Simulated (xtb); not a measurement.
The xtb input:
```
$ xtb mol.xyz --gfn 1 --uhf 1 --gbsa acetonitrile --json

# file mol.xyz
6

C     -0.83809205    -0.53136753     0.74537963
C      0.07485540     0.04745986    -0.06657466
C      0.89824084     0.56950310    -0.79887457
H     -0.83974223    -0.32796193     1.80085104
H     -1.57644059    -1.20394750     0.34804593
H      1.60615765     1.01833687    -1.42847936
```

Task: Predict the dipole moment from GFN1-xTB with GBSA(acetonitrile) in xtb 6.7.1.

Result: 0.29 D

Task: What is the computed total energy (GFN1-xTB with GBSA(acetonitrile))?

Result: -7.8184 Eh

Task: Predict the partial charges in atom order from GFN1-xTB with GBSA(acetonitrile).

Result: C1 -0.08, C2 0.00, C3 -0.10, H4 0.06, H5 0.06, H6 0.07
